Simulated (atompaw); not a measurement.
**Before and after: PAW (atompaw) potential for Np**

- Element: Np
- Generator: atompaw 4.2.0.5
- Type: PAW
- Functional: PBE
- Relativity: scalar-relativistic
- Frozen core: [Xe] 4f14 5d10
- Valence charge: 15
- Reference configuration: 5f4 6s2 6p6 6d1 7s2 7p0
- Partial waves: 6s (bound): rc 1.85 bohr; 7s (bound): rc 3.00 bohr; 6p (bound): rc 2.55 bohr; 7p (bound, empty): rc 3.00 bohr; 6d (bound): rc 3.00 bohr; 6d channel at 2.75 Ry: rc 3.00 bohr; 5f (bound): rc 3.00 bohr; 5f channel at 4.95 Ry: rc 3.00 bohr
- Local potential: troulliermartins scheme with l = 4 at 1 Ry, radius 2.50 bohr
- Core correction: smooth core density matched at 1.75 bohr
- Augmentation charge: besselshape compensation charge, radius 2.70 bohr; PAW radius 3.00 bohr; waves and projectors: custom polynom vanderbiltortho

Change: all radii scaled by about 0.87 (s 1.60, p 2.22, d 2.60, f 2.60 bohr); local potential troulliermartins scheme with l = 4 at 1 Ry, radius 2.18 bohr; augmentation besselshape compensation charge, radius 2.34 bohr; PAW radius 2.60 bohr; waves and projectors: custom polynom vanderbiltortho; core correction smooth core density matched at 1.52 bohr.

Cutoffs: the cutoffs (Ry, on a coarse ladder) from which the occupation-weighted sum of valence levels, in a spherical-Bessel basis at the reference potential, stays within 10 and 1 mRy of its value at 400 Ry; they do not see the model core or the augmentation charge, which bear on the density cutoff.

Question: What does the change do?

Answer: The potential gets harder (18 Ry and 25 Ry → 25 Ry and 45 Ry); neither file shows a bound ghost. A smaller radius makes the pseudo-wave follow the all-electron one further in, where it bends more sharply, so more plane waves are needed.

| quantity | base | changed |
| --- | --- | --- |
| cutoff, loose | 18 Ry | 25 Ry |
| cutoff, tight | 25 Ry | 45 Ry |
| loose cutoff by channel (10 mRy a level) | s 8 Ry, p 10 Ry, d 8 Ry, f 12 Ry | s 21 Ry, p 10 Ry, d 8 Ry, f 15 Ry |
| bound ghosts | none | none |
| lowest overlap eigenvalue by channel | s 0.52, p 0.71, d 0.88, f 1.00 | s 0.35, p 0.81, d 0.95, f 0.92 |

 The cutoffs see the waves, projectors and local potential, not the compensation charge or the core.

Two timed runs behind this needed 11 s of wall time each, on one thread (processor not recorded).
